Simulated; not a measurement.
Basis-set extrapolation for `C[SiH](S)[AlH][OH]` (PBE0-D4/def2-TZVP geometry, frozen core). Multiplicity 1, RHF reference.

```
                       def2-TZVPP    def2-QZVPP
                 HF  -1045.356007  -1045.388818
    MP2 correlation     -0.805925     -0.868506
CCSD(T) correlation     -0.897122       not run
```

Energies in hartree. Use E(X) = E(∞) + A·exp(−7.88·√X) for Hartree–Fock and E(X) = E(∞) + B·X^(−2.97) for correlation, with X = 3 and 4, and add CCSD(T) minus MP2 of the smaller set to the MP2 limit.

Problem. What is the CCSD(T) energy at the basis-set limit?

Solution. HF limit: -1045.388818 + (-0.032811) × 0.13774 = -1045.39334. MP2 limit: -0.868506 + (-0.062581) × 0.74074 = -0.91486. Higher-order term: -0.897122 − (-0.805925) = -0.09120. Total: -1046.39940 hartree, 384.0 kJ/mol below CCSD(T)/def2-TZVPP.

Wall-clock times of runs on this molecule (12 atoms): PBE0-D4/def2-TZVPP single point, 4.2 s; CCSD(T)/def2-TZVPP single point, 3.7 min. They ran on 4 threads of Arm Neoverse V2. The hosts were shared, and the program was a development build.
